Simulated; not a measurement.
Ge(NMeEt)H3 (C3H11GeN). Total charge 0; singlet. Geometry PBE0-D4/def2-SVP, basis def2-TZVP.

```csv
atom,x (Å),y (Å),z (Å)
C1,0.646,-0.190,1.550
C2,-1.068,-0.437,-0.175
C3,-0.450,-1.486,-1.095
Ge4,0.557,1.885,-0.371
N5,-0.136,0.431,0.511
H6,-0.017,-0.717,2.261
H7,1.393,-0.929,1.192
H8,1.195,0.573,2.126
H9,-1.690,-0.946,0.588
H10,-1.765,0.190,-0.757
H11,-1.231,-2.098,-1.574
H12,0.143,-1.013,-1.895
H13,0.215,-2.170,-0.545
H14,1.721,1.550,-1.342
H15,1.087,2.853,0.704
H16,-0.600,2.503,-1.178
```

```tsv
run	HOMO (eV)	LUMO (eV)
A	-6.26	0.92
B	-5.03	0.25
C	-6.10	0.67
D	-4.80	-0.15
E	-5.70	0.30
F	-9.35	3.50
```

HSE06 is defined as in plane-wave codes, on full-range PBE exchange. Another isomer (singlet) lies 0.88 eV lower at PBE0-D4/def2-TZVP; other spin states weren't run for this one.

Task: The runs used HF, HSE06, PBE, PBE0, r2SCAN, r2SCAN0. Estimate which is which.

Result: A r2SCAN0 (25 % exact exchange); B r2SCAN (0 % exact exchange); C PBE0 (25 % exact exchange); D PBE (0 % exact exchange); E HSE06 (range-separated); F HF (100 % exact exchange). Exact exchange lowers occupied and raises empty levels; among semilocal functionals meta-GGAs tend to open the gap a little, and such runs are hard to tell apart. The gap grows from 4.65 eV (PBE) to 12.85 eV (HF).

Cost: 6 timed runs behind this (inputs of 16 atoms) took 2.4 to 6.5 s of wall time each (median 4.5 s), on 4 threads of Arm Neoverse V1. Among them: PBE0-D4/def2-TZVP single point, 4.8 s. Launch command: `dft run in.yaml --threads 4 --pin off --events-out ev --progress --plain --max-ram 4787MiB`. The hosts were shared with other jobs. The program was a development build.
